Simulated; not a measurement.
Species: Fr XIV. Configuration: [Xe] 4f14 5d6. Calculated with a radial shooting solver on a logarithmic mesh with Libxc functionals: scalar-relativistic Kohn-Sham, PBE, spin-unpolarised, spherical densities, point nucleus.

Radial electron density D(r) = 4 pi r^2 rho(r):

r (bohr)   D(r) (e/bohr)
0.0005785          7.732
0.0007593          11.40
0.0009966          16.63
0.001308           23.94
0.001717           33.88
0.002254           46.86
0.002935           62.42
0.003852           80.75
0.005056           99.40
0.006637           114.9
0.008711           123.1
0.01143            121.5
0.01501            113.3
0.0197             109.2
0.02586            121.8
0.03394            149.5
0.0442             167.7
0.05801            155.4
0.07614            133.1
0.09995            143.2
0.1312             159.3
0.1722             125.4
0.226              93.70
0.2967             108.7
0.3894             95.47
0.5111             51.19
0.6709             31.81
0.8736             23.39
1.147              9.886
1.505              1.893
1.976             0.1401
2.593           0.002950

D(r) has 4 maxima, at r = 0.00951, 0.0456, 0.127, 0.321 bohr, and minima at 0.0188, 0.0812, 0.228 bohr, inside which lie 1.85, 10.91, 30.05 electrons.

Timing: the run behind this needed 0.17 s of wall time on one thread (processor not recorded).
